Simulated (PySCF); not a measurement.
Intended: AlCl₃, charge +1, doublet, geometry from GFN2-xTB (such geometries of metal compounds can be far from the true shape) (a state made from the parent by changing its charge; the spin is typed, not shown lowest), CASSCF(5,6)/STO-3G (PySCF).

PySCF was given this input:
```python
from pyscf import gto, scf, mcscf
import numpy

mol = gto.Mole()
mol.atom = '''
    Al    0.00334141   -0.00370421   -0.00955233
    Cl   -1.71409108   -1.08604039   -0.17534565
    Cl    0.07426887    1.90733811   -0.71055155
    Cl    1.63726701   -0.81846509    0.89320192
'''
mol.basis = 'sto-3g'
mol.charge = 1
mol.spin = 1
mol.verbose = 4
mol.build()

mf = scf.ROHF(mol)
mf.kernel()
mc = mcscf.CASSCF(mf, 6, 5)
mc.fix_spin_(ss=0.75)
mc.max_cycle_macro = 1
mc.kernel()
occ = numpy.linalg.eigvalsh(mc.fcisolver.make_rdm1(mc.ci, mc.ncas, mc.nelecas))[::-1]
ss = mc.fcisolver.spin_square(mc.ci, mc.ncas, mc.nelecas)[0]
print('natural occupations', occ.round(4), ' <S^2>', round(ss, 4))
```

What the program printed (banner, timings and long lists left out):

```
CAS (3e+2e, 6o), ncore = 29, nvir = 1
max_cycle_macro = 1
max_cycle_micro = 4
conv_tol = 1e-07
conv_tol_grad = None
orbital rotation max_stepsize = 0.02
orbital rotation threshold for CI restart = 0.01
augmented hessian ah_max_cycle = 30
augmented hessian ah_conv_tol = 1e-12
augmented hessian ah_linear dependence = 1e-14
augmented hessian ah_level shift = 1e-08
augmented hessian ah_start_tol = 2.5
augmented hessian ah_start_cycle = 3
augmented hessian ah_grad_trust_region = 3
kf_trust_region = 3
kf_interval = 4
ci_response_space = 4
ci_grad_trust_region = 3
with_dep4 0
natorb = False
canonicalization = True
sorting_mo_energy = False
ao2mo_level = 2
internal_rotation = False
******** <class 'pyscf.fci.addons.SpinPenaltyFCISolver'> ********
max. cycles = 50
conv_tol = 1e-08
davidson only = True
linear dependence = 1e-12
level shift = 0.001
max iter space = 12
nroots = 1
pspace_size = 400
spin = None
CASCI E = -1602.62842030485  S^2 = 0.7500000
Set conv_tol_grad to 0.000316228
macro iter   1 ( 17 JK    4 micro), CASSCF E = -1602.63272731395  dE = -4.30700910e-03  S^2 = 0.7500000
               |grad[o]|=0.0192  |grad[c]|=0.0191  |ddm|=0.278  |maxRot[o]|=0.222
1-step CASSCF not converged,   1 macro ( 17 JK   4 micro) steps
CASSCF canonicalization
Density matrix diagonal elements [1.96156496e+00 1.89078387e+00 1.11547008e+00 2.73616910e-02
 5.63765347e-04 4.25563478e-03]
CASSCF energy = -1602.63272731395
CASCI E = -1602.63272731395  E(CI) = -5.84092068898985  S^2 = 0.7500000
natural occupations [1.9777 1.9767 1.021  0.021  0.0036 0.    ]  <S^2> 0.75
```

Q: Why isn't this the intended calculation, and what should change?

A: max_cycle_macro is too small. The run doesn't converge: `1-step CASSCF not converged,   1 macro ( 17 JK   4 micro) steps`. Mend: leave the default.
```diff
 mc.fix_spin_(ss=0.75)
-mc.max_cycle_macro = 1
 mc.kernel()
```
The mended run converges to -1602.65911 Eh.
